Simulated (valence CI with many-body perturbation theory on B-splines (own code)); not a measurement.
# Sg92+: one-electron terms

Method: configuration interaction combined with many-body perturbation theory (CI+MBPT): four valence electrons over a frozen Dirac-Fock core [Ne], radial functions for each j: 11 s, 11 p, 10 d, 8 f, 5 g, 2 h, with the one-electron correlation potential Σ1, the two-electron term Σ2, the three-electron term Σ3, Breit, model QED; selected CI, second order for the rest, scaled by the run's own slope (own B-spline code, finite nucleus).

The last digits are not significant, and no measured levels were compared; by estimate large intervals hold to a few tenths of a per cent, small ones and those within an open d or f shell to about a per cent. Among the levels kept, up to 700 cm⁻¹ of a level comes from second order outside the variational space, and about a tenth of that is noise between levels of different J, which matters for small intervals.

These are the spectroscopic orbitals of the CI (the correlating ones are not listed), shaped by the core and the other valence electrons. h is the expectation value of the core's Dirac-Fock operator, without the valence repulsion; Σ1 is computed up to l = 3 at one energy for each symmetry, that of its lowest orbital but kept below the first core excitation, so for empty shells it is not the orbital's own correlation shift; Breit and QED include the response of the core.

```tsv
Orbital	h (hartree)	Σ1 (cm⁻¹)	Breit (cm⁻¹)	QED (cm⁻¹)	⟨r⟩ (bohr)
3s1/2	-645.93	-9702	196002	171853	0.1109
4s1/2	-345.12	-3234	73454	67649	0.2098
5s1/2	-213.63	-1478	34295	32770	0.3415
6s1/2	-144.96	-803	18949	18286	0.5053
7s1/2	-104.71	-486	11556	11214	0.7013
8s1/2	-79.138	-316	7561	7363	0.9295
3p1/2	-635.34	-13349	330946	40331	0.1024
4p1/2	-340.82	-4446	124394	15646	0.2025
5p1/2	-211.52	-2049	57421	7609	0.3350
6p1/2	-143.77	-1118	31800	4255	0.4997
7p1/2	-103.98	-678	19420	2614	0.6967
8p1/2	-78.654	-442	12721	1718	0.9258
3p3/2	-551.38	-8390	130903	39404	0.1205
4p3/2	-306.61	-3094	52263	16163	0.2269
5p3/2	-194.45	-1491	31242	8118	0.3658
6p3/2	-134.08	-835	17739	4636	0.5370
7p3/2	-97.962	-515	11021	2890	0.7404
8p3/2	-74.669	-340	7314	1922	0.9757
3d3/2	-540.36	-11600	125559	-827	0.1016
4d3/2	-302.41	-3454	47652	367	0.2094
5d3/2	-192.39	-1567	23073	327	0.3494
6d3/2	-132.92	-856	12936	228	0.5216
7d3/2	-97.243	-521	7981	157	0.7261
3d5/2	-524.01	-8408	58892	6364	0.1067
4d5/2	-295.36	-2463	21435	3220	0.2156
5d5/2	-188.76	-1121	10846	1753	0.3570
6d5/2	-130.82	-615	6077	1043	0.5307
7d5/2	-95.923	-376	3752	666	0.7366
4f5/2	-293.35	-2560	4612	-940	0.1861
5f5/2	-187.75	-1262	3200	-467	0.3282
6f5/2	-130.24	-715	1922	-264	0.5025
7f5/2	-95.564	-445	1281	-164	0.7091
4f7/2	-290.27	-2240	1709	693	0.1893
5f7/2	-186.17	-1091	1164	369	0.3318
6f7/2	-129.32	-615	662	219	0.5067
7f7/2	-94.983	-382	440	140	0.7140
5g7/2	-185.99		107	-271	0.2904
6g7/2	-129.22		106	-158	0.4655
7g7/2	-94.916		79.9	-100	0.6730
5g9/2	-185.07		32.1	210	0.2928
6g9/2	-128.68		31.6	122	0.4681
7g9/2	-94.578		22.6	77.1	0.6759
6h9/2	-128.67				0.4149
6h11/2	-128.31				0.4168
```

Among the shells of the start configuration 3s2 3p2, Σ1 is largest in size for 3p1/2, where it is 0.0096 % of h.

Lowest root of each symmetry, sizes in configuration state functions:

| J | Parity | Roots | Reference | Variational | Second order | Change by selected CI (cm⁻¹) | Change by second order (cm⁻¹) |
| --- | --- | --- | --- | --- | --- | --- | --- |
| 0 | even | 16 | 63 | 27166 | 58340 | -24484 | 0 |
| 1 | even | 23 | 129 | 31990 | 176935 | -20180 | -80 |
| 2 | even | 30 | 167 | 31995 | 181564 | -20714 | -256 |
| 3 | even | 18 | 124 | 31995 | 190055 | -22790 | -232 |
| 4 | even | 13 | 79 | 31994 | 180526 | -20139 | -322 |
| 5 | even | 3 | 28 | 31996 | 69937 | -18815 | -41 |
| 6 | even | 1 | 8 | 21079 | 75215 | -25806 | -22 |
| 0 | odd | 11 | 50 | 25700 | 34608 | -17685 | -1 |
| 1 | odd | 25 | 133 | 31999 | 123802 | -22293 | -126 |
| 2 | odd | 25 | 161 | 31996 | 126259 | -20074 | -187 |
| 3 | odd | 20 | 134 | 31999 | 181550 | -22129 | -298 |
| 4 | odd | 13 | 82 | 31994 | 152735 | -17404 | -284 |
| 5 | odd | 4 | 36 | 31996 | 70066 | -26423 | -83 |
| 6 | odd | 1 | 11 | 19297 | 71698 | -21077 | -21 |

Timing: the run behind this took 2.2 min on one thread of AMD EPYC 7R43 (Zen 3). The host was shared with other jobs.
